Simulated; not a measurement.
The numbers below are computed, except where a source is named.
The radon ion Rn4+, configuration [Hg] 6p1 7s1 (not the ground configuration). Level of theory: scalar-relativistic Kohn-Sham, LDA (Slater exchange, Perdew-Wang correlation), spin-unpolarised, spherical densities, finite nucleus; Fermi nuclear charge, rms radius 5.6915 fm (a radial shooting solver on a logarithmic mesh with Libxc functionals).

Normalised radial functions P(r) = r R(r), r in bohr:

```
   r/bohr * 5d, o 6p, + 7p (the largest magnitude, 1.11, reaches the edge; | marks zero, & curves that meet)
0.0008021                             &
 0.001286                             &
 0.002061                             &
 0.003305                             &
 0.005341                             &o
 0.008563                             *&
  0.01373                             *+o
  0.02219                             |*+o
  0.03557                             | +*o
  0.05702                             |&     *
  0.09142                         o + |         *
   0.1477                         o + |   *
   0.2369                  *          |  + o
   0.3797                  *          | + o
   0.6137                   o    +    |              *
   0.9838                           o +                          *
    1.577                             |        +    *   o
    2.529                          +  | *            o
    4.086              +              *  o
    6.551                        +    &
     10.5                             &
```

5d: eigenvalue -93.806 eV, 2 radial nodes at r = 0.171, 0.480 bohr, <r> = 1.06 bohr, 90 % of the charge inside 1.56 bohr. 6p: eigenvalue -47.998 eV, 4 radial nodes at r = 0.0650, 0.186, 0.435, 1.03 bohr, <r> = 2.05 bohr, 90 % of the charge inside 2.92 bohr. 7p (empty): eigenvalue -22.072 eV, 5 radial nodes at r = 0.0650, 0.186, 0.432, 0.992, 2.36 bohr, <r> = 4.02 bohr, 90 % of the charge inside 5.59 bohr.

Timing: the calculation behind this took 0.16 s (wall time) on one thread of Arm Neoverse V2. The host was shared with other jobs.
